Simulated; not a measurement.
Ideal-gas functions of C2H5NSe (`CC(=N)[SeH]`) at 298.15 K and 1 bar, from a frequency run at PBE0-D4/def2-TZVP.

Molar mass 122.03 g/mol, point group Cs (symmetry number 1), electronic degeneracy 1, moments of inertia 52.896, 168.072, 217.83 u Å². Harmonic wavenumbers (cm⁻¹, unscaled): 160, 178, 293, 345, 477, 580, 768, 863, 986, 1065, 1069, 1268, 1391, 1463, 1467, 1732, 2449, 3058, 3129, 3162, 3496.

Use S(trans) = R[1.5 ln M + 2.5 ln T − 1.1517]; rotational temperatures θ = 24.2544 K / I; S(rot) = R[ln(√π/σ · √(T³/θAθBθC)) + 1.5]; for each mode x = 1.438777 ν̃/T, S = R[x/(eˣ − 1) − ln(1 − e⁻ˣ)] and H = RT x/(eˣ − 1); 1 cm⁻¹ = 0.0119627 kJ/mol; R = 8.31446 J/(mol·K).

Problem. By hand: the entropy, in J/(mol·K).

Solution. Translation 168.8. Rotation: θ = 0.4585, 0.1443, 0.1113 K, giving 108.7. Vibration, mode by mode: 10.67, 9.83, 6.09, 4.97, 3.00, 2.03, 0.98, 0.68, 0.41, 0.30, 0.30, 0.13, 0.08, 0.06, 0.06, 0.02, 0.00, 0.00, 0.00, 0.00, 0.00, in all 39.6. Electronic 0.0. Sum 317.1 J/(mol·K).

Problem. By hand: H − E and G − E in kJ/mol, counted from the electronic energy.

Solution. Zero-point energy ½ × 29399 × 0.0119627 = 175.8; thermal vibration 7.1; translation, rotation and pV give 4 RT = 9.9. H − E = 192.8 kJ/mol, and G − E = 192.8 − 298.15 × 317.1/1000 = 98.3 kJ/mol.

Vibration gives 12 % of the entropy. The sum counts one conformer and one mirror image; others add a mixing term.

Wall times of runs on this molecule (9 atoms): PBE0-D4/def2-TZVP relaxation, 16 s; PBE0-D4/def2-TZVP vibrational analysis, 84 s. They ran on 4 threads of Arm Neoverse V2. The hosts were shared, and the program was a development build.
